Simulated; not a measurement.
Program: an electronic-structure code.

The input (input.yaml):

```yaml
accuracy: low
crystal:
  lattice:
    - [5.727565, 0.0, 0.0]
    - [4.295674, 7.440325, 0.0]
    - [0.0, 0.0, 17.676537]
  atoms:
    - { symbol: Al, position: [0.1666667, 0.1111111, 0.0565722] }
    - { symbol: Al, position: [0.6666667, 0.1111111, 0.0565722] }
    - { symbol: Al, position: [0.1666667, 0.4444444, 0.0565722] }
    - { symbol: Al, position: [0.6666667, 0.4444444, 0.0565722] }
    - { symbol: Al, position: [0.1666667, 0.7777778, 0.0565722] }
    - { symbol: Al, position: [0.6666667, 0.7777778, 0.0565722] }
    - { symbol: Al, position: [-0.17161486, 0.20203322, 0.19229526] }
    - { symbol: Al, position: [0.32085382, 0.23492931, 0.18869726] }
    - { symbol: Al, position: [-0.16479024, 0.54007435, 0.18752262] }
    - { symbol: Al, position: [0.33779216, 0.55395036, 0.19226761] }
    - { symbol: Al, position: [-0.2100204, 0.89306032, 0.1934459] }
    - { symbol: Al, position: [0.32253946, 0.89140108, 0.19594497] }
    - { symbol: Al, position: [0.03557268, -0.00833563, 0.32864912] }
    - { symbol: Al, position: [0.50578048, 0.02516005, 0.33092381] }
    - { symbol: Al, position: [0.02446094, 0.3209324, 0.32539372] }
    - { symbol: Al, position: [0.56756361, 0.31222794, 0.33252361] }
    - { symbol: Al, position: [0.0183413, 0.66457036, 0.32267189] }
    - { symbol: Al, position: [0.51107438, 0.67401179, 0.32023802] }
    - { symbol: "N", position: [0.31086854, 0.31183797, 0.56032507] }
    - { symbol: "N", position: [0.36915392, 0.1688112, 0.55344477] }
basis:
  ecutwfc: 420.0
kpoints:
  mp_grid: { grid: [3, 2, 1] }
hamiltonian:
  xc: pbe
scf:
  occupations: { method: fermi_dirac, width: 0.05 }
  lower_state_search: "off"
  max_iter: 66
md:
  timestep: 1.5
  n_steps: 25
  ensemble: NVE
  temperature: 1000.0
  initial_velocities: maxwell_boltzmann
  seed: 484196
  friction: 0.02
  constraints: [{ sites: [0, 1, 2, 3, 4, 5] }]
```

Command:

```bash
$ dft run input.yaml --threads 1 --pin off --max-ram 3072MiB --backend cpu --events-out ev --progress --plain --runs-dir out
```

What does the program answer?

The input was rejected before any iteration.

```
Error: YAML parse error: error: line 41 column 13: unknown variant `NVE`, expected one of nve, nve_milne, nvt_langevin, nvt_nose_hoover, npt_langevin
  --> <input>:41:13
   |
39 |   timestep: 1.5
40 |   n_steps: 25
41 |   ensemble: NVE
   |             ^ unknown variant `NVE`, expected one of nve, nve_milne, nvt_langevin, nvt_nose_hoover, npt_langevin
42 |   temperature: 1000.0
43 |   initial_velocities: maxwell_boltzmann
```

Timing: the PBE dynamics run behind this (20 atoms in its input) lasted 0.03 s of wall time on one thread of Arm Neoverse V1. The host was shared, and the program was a development build.
